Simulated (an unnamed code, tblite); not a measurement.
Cost and result up the ladder for SiEt2Me2 (C6H16Si) (23 atoms). Charge 0, multiplicity 1. Geometry: B3LYP-D4/def2-SVP.

```
atom   x (Å)   y (Å)   z (Å)
 Si1  -0.362  -0.061   0.214
  C2   0.040   1.517   1.187
  C3   0.777   2.607   0.394
  H4   0.634   1.228   2.074
  H5  -0.910   1.918   1.587
  H6   0.977   3.502   1.007
  H7   1.750   2.248   0.018
  H8   0.194   2.936  -0.482
  C9   1.250  -0.842  -0.416
 C10   1.082  -2.189  -1.135
 H11   1.933  -0.956   0.447
 H12   1.742  -0.116  -1.088
 H13   2.044  -2.590  -1.494
 H14   0.641  -2.950  -0.470
 H15   0.419  -2.102  -2.012
 C16  -1.473   0.362  -1.257
 H17  -2.399   0.861  -0.924
 H18  -1.765  -0.545  -1.812
 H19  -0.964   1.037  -1.964
 C20  -1.260  -1.275   1.351
 H21  -0.620  -1.575   2.198
 H22  -1.553  -2.191   0.810
 H23  -2.177  -0.826   1.766
```

The unnamed code on 4 threads of Intel Xeon on a shared host; xTB runs through tblite. Times are rough, summed over both states, and most runs start from the orbitals of an earlier one. CAM-B3LYP-D4/def2-TZVP serves as the yardstick here, not as an exact answer. The other state is a doublet.

The xTB rows come from tblite. HOMO above LUMO, or a gap near zero within one spin, warns that the state may not be the lowest or that an electron is smeared out.

Raw xTB energies of ions are shifted by several eV.

```json
{"level": "GFN2-xTB", "functions": "49", "wall time": "–", "vertical IE (eV)": "12.85", "difference from CAM-B3LYP-D4/def2-TZVP (eV)": "3.13", "remarks": "–"}
{"level": "GFN1-xTB", "functions": "65", "wall time": "–", "vertical IE (eV)": "13.77", "difference from CAM-B3LYP-D4/def2-TZVP (eV)": "4.05", "remarks": "–"}
{"level": "PBE-D4/def2-TZVP", "functions": "319", "wall time": "39 s", "vertical IE (eV)": "9.08", "difference from CAM-B3LYP-D4/def2-TZVP (eV)": "-0.63", "remarks": "gap within one spin near zero (+1 doublet)"}
{"level": "PBE0-D4/def2-TZVP", "functions": "319", "wall time": "2.2 min", "vertical IE (eV)": "9.45", "difference from CAM-B3LYP-D4/def2-TZVP (eV)": "-0.27", "remarks": "–"}
{"level": "CAM-B3LYP-D4/def2-TZVP (with forces)", "functions": "319", "wall time": "3.1 min", "vertical IE (eV)": "9.72", "difference from CAM-B3LYP-D4/def2-TZVP (eV)": "0.00", "remarks": "–"}
```
